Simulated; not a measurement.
`O[SiH]1C[SiH2]1` + H₂ → `C1[SiH2][SiH2]1` + H₂O at 700 K and 1 bar (hydrogenolysis of the Si–O bond).

Isolated molecules relaxed with PBE0-D4/def2-TZVP; ΔE leaves out vibrations. CBS: MP2 limit from def2 TZ/QZ plus the TZ coupled-cluster correction, frozen cores. This one scheme is used for every species. One conformer a species, not always the lowest. Close contacts that the SMILES don't draw, and that count in the energies: H···Si 1.63 Å in `O[SiH]1C[SiH2]1`.

```json
{"species": "`O[SiH]1C[SiH2]1`", "CCSD(T)/CBS energy (Eh)": "-694.98847", "H − E (kJ/mol)": "247.6", "S (J/(mol·K))": "433.9"}
{"species": "H₂", "CCSD(T)/CBS energy (Eh)": "-1.17544", "H − E (kJ/mol)": "46.8", "S (J/(mol·K))": "155.3"}
{"species": "`C1[SiH2][SiH2]1`", "CCSD(T)/CBS energy (Eh)": "-619.77066", "H − E (kJ/mol)": "219.6", "S (J/(mol·K))": "389.5"}
{"species": "H₂O", "CCSD(T)/CBS energy (Eh)": "-76.37941", "H − E (kJ/mol)": "80.5", "S (J/(mol·K))": "218.4"}
```

H − E and S are ideal-gas, rigid-rotor, harmonic terms from PBE0-D4/def2-TZVP, for one conformer and one mirror image of each species. For small species the MP2-based limit differs from directly extrapolated CCSD(T) by up to some mEh (0.8 for H₂); such offsets cancel only in part. 1 Eh = 2625.50 kJ/mol, R = 8.31446 J/(mol·K).

**Question.** By hand: ΔE, ΔH, ΔS and ΔG.

**Answer.** ΔE = (-619.77066) + (-76.37941) − (-694.98847) − (-1.17544) = 0.01384 Eh = 36.3 kJ/mol. Δ(H − E) = 219.6 + 80.5 − 247.6 − 46.8 = 5.7, so ΔH = 42.0 kJ/mol. ΔS = 389.5 + 218.4 − 433.9 − 155.3 = 18.7 J/(mol·K). ΔG = 42.0 − 700 × (18.7)/1000 = 28.9 kJ/mol.

**Question.** By hand: the equilibrium constant, and the temperature at which ΔG would vanish if ΔH and ΔS stayed fixed.

**Answer.** log₁₀ K = −ΔG/(RT ln 10) = -2.2. ΔG = 0 at ΔH/ΔS = 2246 K, though so small a ΔS makes that figure unsure.

ΔH outweighs TΔS. A doubt of 5 kJ/mol in ΔE shifts log₁₀ K by 0.4 here. Other conformers and mirror images would add mixing entropy, several J/(mol·K) or more a flexible species. These are equilibria of isolated gas molecules and say nothing of rates. Largest T1 diagnostic: 0.014 (customary marks: 0.02 for closed shells, 0.045 for open ones).

Wall-clock times of runs on species here (2 to 10 atoms): PBE0-D4/def2-TZVP relaxation (4 runs), 0.15 to 34 s each; PBE0-D4/def2-TZVP vibrational analysis (4 runs), 0.15 s to 2.3 min each. They ran on 2 threads of AMD EPYC 7B13 or Arm Neoverse V2 (where recorded). Some hosts were shared, and the program was a development build.
